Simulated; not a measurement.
Gas-phase electronic energies from the program, PBE0-D4/def2-TZVP geometries. CCSD(T)/CBS adds triple-zeta CCSD(T) − MP2 to the extrapolated MP2 energy (def2 sets, frozen cores). This one scheme is used for every species. DFT in def2-TZVPP. For Br outer-core shells are correlated without core-valence functions, which leaves a few kJ/mol of doubt a bond. Scalar relativity is left out up to krypton. One conformer a species, not always the lowest.

`C[NH][Al]([F])[Br]` + H₂ → `[F][AlH][Br]` + CH₃NH₂  (hydrogenolysis of the Al–N bond)

```
             level  ΔE (eV)
           PBE0-D4     0.70
          PBE-QIDH     0.72
               PBE     0.66
            r2SCAN     0.78
   CCSD/def2-TZVPP     0.72
     HF/def2-QZVPP     0.55
SCS-MP2/def2-QZVPP     0.78
      HF/CBS(def2)     0.55
```

What does CCSD(T)/CBS give? (An estimate is asked.)

Computed: +0.76 eV. The listed levels differ from it by -0.06, -0.04, -0.10, 0.02, -0.04, -0.21, 0.02, -0.21 eV.

Largest T1 diagnostic among the species: 0.010.

In def2-TZVPP, CCSD(T) changes the Hartree–Fock value by +0.20 eV (the triples alone add +0.04 eV) and MP2 changes it by +0.28 eV. From r2SCAN to r2SCAN0 (25 % exact exchange), in def2-TZVPP and without D4, ΔE moves by −0.04 eV.

CCSD(T)/CBS has its own doubt, a few kJ/mol and more with outer-core shells, so smaller differences from it don't rank the levels.

Wall-clock times of runs on species here (2 to 9 atoms): CCSD(T)/def2-QZVPP single point, 0.15 s on 2 threads; PBE0-D4/def2-TZVP vibrational analysis (4 runs), 0.15 s to 3 min each on 2 to 4 threads. The processor was virtual AMD Turin (where recorded). Some hosts were shared, so the times are rough. The program was a development build.
